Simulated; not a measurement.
Ho, configuration [Xe] 4f11 6s2.

Calculated with a radial shooting solver on a logarithmic mesh with Libxc functionals: Dirac Kohn-Sham, PBE, spin-unpolarised, spherical densities, point nucleus; open shells fill j = l - 1/2 first.

Energy parts (Ry):
| part | energy |
|---|---|
| total | -25257.0098 |
| kinetic | 27795.8767 |
| electron-nucleus | -62391.8424 |
| Hartree | 9882.5704 |
| exchange-correlation | -543.6145 |

Orbitals (lengths in bohr, moments of r in powers of bohr):
1s1/2: occ. 2; eigenvalue (Ry) -4074.524; <r> 0.02074; <1/r> 76.08
2s1/2: occ. 2; eigenvalue (Ry) -681.1242; <r> 0.08753; <1/r> 18.26
2p1/2: occ. 2; eigenvalue (Ry) -648.2173; <r> 0.07290; <1/r> 18.23
2p3/2: occ. 4; eigenvalue (Ry) -585.2298; <r> 0.08007; <1/r> 15.88
3s1/2: occ. 2; eigenvalue (Ry) -152.1074; <r> 0.2294; <1/r> 6.676
3p1/2: occ. 2; eigenvalue (Ry) -137.7238; <r> 0.2191; <1/r> 6.590
3p3/2: occ. 4; eigenvalue (Ry) -124.5675; <r> 0.2326; <1/r> 5.993
3d3/2: occ. 4; eigenvalue (Ry) -99.93421; <r> 0.2054; <1/r> 5.876
3d5/2: occ. 6; eigenvalue (Ry) -97.06004; <r> 0.2096; <1/r> 5.730
4s1/2: occ. 2; eigenvalue (Ry) -30.03787; <r> 0.5188; <1/r> 2.791
4p1/2: occ. 2; eigenvalue (Ry) -24.32873; <r> 0.5286; <1/r> 2.682
4p3/2: occ. 4; eigenvalue (Ry) -21.37902; <r> 0.5596; <1/r> 2.476
4d3/2: occ. 4; eigenvalue (Ry) -11.98797; <r> 0.5902; <1/r> 2.255
4d5/2: occ. 6; eigenvalue (Ry) -11.45291; <r> 0.6012; <1/r> 2.204
5s1/2: occ. 2; eigenvalue (Ry) -3.69389; <r> 1.278; <1/r> 1.043
5p1/2: occ. 2; eigenvalue (Ry) -2.16102; <r> 1.446; <1/r> 0.9122
5p3/2: occ. 4; eigenvalue (Ry) -1.79361; <r> 1.557; <1/r> 0.8380
6s1/2: occ. 2; eigenvalue (Ry) -0.27850; <r> 4.067; <1/r> 0.3083
4f5/2: occ. 6; eigenvalue (Ry) -0.26458; <r> 0.8458; <1/r> 1.611
4f7/2: occ. 5; eigenvalue (Ry) -0.19299; <r> 0.8698; <1/r> 1.582
6p1/2: occ. 0; eigenvalue (Ry) -0.09608; <r> 5.625; <1/r> 0.2216
5d3/2: occ. 0; eigenvalue (Ry) -0.08518; <r> 3.468; <1/r> 0.4045
6p3/2: occ. 0; eigenvalue (Ry) -0.07974; <r> 6.052; <1/r> 0.2057
5d5/2: occ. 0; eigenvalue (Ry) -0.07150; <r> 3.690; <1/r> 0.3815

The highest occupied level is 4f7/2 at -2.626 eV. For comparison, the ionisation energy in NIST's Atomic Spectra Database is 6.022 eV (measured). In exact Kohn-Sham theory the highest level is minus the ionisation energy, but local and semilocal functionals leave it too shallow, through self-interaction and a potential that decays too fast; potentials with the right tail come closer. The density falls to 0.001 e/bohr^3 at r = 5.13 bohr. Summed over all electrons, <r^2> = 76.56 bohr^2, which gives a Langevin (diamagnetic) susceptibility term of -60.6 x 10^-6 cm^3/mol.

Beside tabulated values, note that spin-unpolarised runs miss the spin-polarisation part of the exchange energy of open shells.

The run behind this took 0.25 s (wall time) on one thread (processor not recorded).
